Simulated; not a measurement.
Si III, 12 electrons, occupied as [Ne] 3s2.

All-electron calculation, scalar-relativistic Kohn-Sham, exchange-only B88, spin-polarised, spherical densities, finite nucleus; Fermi nuclear charge, rms radius 3.1224 fm. Program: a radial shooting solver on a logarithmic mesh with Libxc functionals.

Energy parts (hartree):
part                  energy
total             -288.63874
kinetic            289.78870
electron-nucleus  -680.81218
Hartree            122.19424
exchange           -19.80950

Orbitals (lengths in bohr, moments of r in powers of bohr; <r^-3> diverges for s and p1/2; r(90%) holds 90 % of the orbital's charge):
orbital  occ.  eigenvalue (hartree)  r(90%)  <r^-3>
1s          2             -66.43976   0.199       -
2s          2              -5.85926   0.895       -
2p          6              -4.25259   0.902   48.59
3s          2              -1.01772    2.93       -

The highest occupied level is 3s at -27.694 eV. The density falls to 0.001 e/bohr^3 at r = 3.44 bohr. The electron density at the nucleus is 1918 e/bohr^3 (large components only).

The run behind this took 0.17 s of wall time on one thread (processor not recorded).
